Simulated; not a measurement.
Values are calculated unless marked as measured or tabulated.
All-electron atom: Rb34+ in 1s1 2s2 (not the ground configuration). Level of theory: scalar-relativistic Kohn-Sham, RPBE, spin-polarised, spherical densities, finite nucleus; open shells are filled with parallel spins first (spin-orbit coupling, left out, can overturn this in heavy ions); Fermi nuclear charge, rms radius 4.2036 fm (a radial shooting solver on a logarithmic mesh with Libxc functionals).

Normalised radial functions P(r) = r R(r), r in bohr:

r	1s up
0.001499	0.7158
0.001816	0.8511
0.0022	1.0094
0.002645	1.1854
0.003205	1.3968
0.003883	1.6388
0.004705	1.9124
0.005701	2.2174
0.006853	2.5366
0.008303	2.8920
0.01006	3.2600
0.01219	3.6246
0.01477	3.9633
0.01775	4.2368
0.02151	4.4354
0.02607	4.5089
0.03158	4.4234
0.03827	4.1566
0.046	3.7296
0.05574	3.1322
0.06753	2.4386
0.08183	1.7323
0.09915	1.1020
0.1201	0.6134
0.1444	0.3006
0.175	0.1180
0.212	0.0366
0.2569	0.0085
0.3113	0.0014
0.3741	0.0002
0.4533	0.0000
0.5493	0.0000

1s up: eigenvalue -18324.2 eV, 0 radial nodes, <r> = 0.0396 bohr, 90 % of the charge inside 0.0708 bohr.

Time and hardware: the calculation behind this took 0.1 s on one thread of Arm Neoverse N1. The host was shared with other jobs, which can slow a run.
